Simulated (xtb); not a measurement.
xtb input:

```bash
xtb mol.xyz --gfn 1 --sp --chrg 0 --uhf 4
```
mol.xyz:
```
1

W      0.00000000     0.00000000     0.00000000
```

Question: Which total energy does the run end on?

Answer: -1.98631 Eh (GFN1-xTB). The run ends on a spherically averaged 5d⁶ 6s⁰ configuration, with 1.2 electrons in each d orbital, not on the 5d⁴ 6s² ground configuration of the real tungsten atom.
